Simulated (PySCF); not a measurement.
Spectrum to structure. Level of theory: TDDFT CAM-B3LYP/def2-SVPD, vertical, gas phase, core orbitals frozen in the response in PySCF. Geometries: GFN2-xTB, one conformer each.

| state | E (eV) | λ (nm) | f |
| --- | --- | --- | --- |
| S1 | 5.62 | 220.5 | 0.470 |
| S2 | 6.22 | 199.2 | 0.0003 |
| S3 | 6.82 | 181.8 | 0.012 |
| S4 | 6.86 | 180.7 | 0.043 |
| S5 | 7.02 | 176.7 | 0.043 |
| S6 | 7.33 | 169.2 | 0.098 |
| S7 | 7.45 | 166.5 | 0.0001 |
| S8 | 7.64 | 162.2 | 0.0029 |

Problem. Which candidate is it? All have the formula C7H9F.
A. `CC1=CC[C@H](F)C=C1`
B. `C=C[C@](C)(F)C#CC`
C. `C=C[C@@H]1C(=C)C[C@H]1F`
D. `CC/C(F)=C1\C=CC1`
E. `C(=C)[C@@H]1C=C(C)[C@@H]1F`

Solution. D. Its S1 lies at 5.62 eV; the nearest of the others has S1 at 6.26 eV. S1 is HOMO→LUMO (96%). Löwdin shares by element: HOMO carbon 78% or more (atoms not listed hold the other 22%); LUMO carbon 74% or more (atoms not listed hold the other 26%). At the same level the other candidates give, for their lowest levels:
- `CC1=CC[C@H](F)C=C1`: 4.82 eV (f 0.103); 6.20 eV (f 0.004); 6.74 eV (f 0.000); 6.87 eV (f 0.033); 6.98 eV (f 0.014); T1 2.94 eV; HOMO -7.69, LUMO 0.12 eV
- `C=C[C@@H]1C(=C)C[C@H]1F`: 6.70 eV (f 0.147); 7.07 eV (f 0.123); 7.17 eV (f 0.130); 7.29 eV (f 0.067); 7.53 eV (f 0.211); T1 4.31 eV; HOMO -8.71, LUMO 0.89 eV
- `C=C[C@](C)(F)C#CC`: 6.26 eV (f 0.001); 6.70 eV (f 0.003); 6.91 eV (f 0.025); 7.09 eV (f 0.010); 7.35 eV (f 0.019); T1 4.52 eV; HOMO -8.83, LUMO 1.12 eV
- `C=C[C@@H]1C=C(C)[C@@H]1F`: 6.51 eV (f 0.283); 6.95 eV (f 0.034); 7.22 eV (f 0.002); 7.24 eV (f 0.032); 7.44 eV (f 0.034); T1 4.33 eV; HOMO -8.59, LUMO 0.85 eV

Conformer computed: `[CH3:1][CH2:2]/[C:3]([F:4])=[C:5]1\[CH:6]=[CH:7][CH2:8]1`: C1–C2–C3–F4 67°.
Triplets come from the Tamm–Dancoff approximation.

Cost: 5 timed runs behind this (TDDFT CAM-B3LYP/def2-SVPD; inputs of 17 atoms) took 52 s to 1.8 min of wall time each (median 74 s), on one thread of various Arm Neoverse processors (where recorded). Some hosts were shared with other jobs.
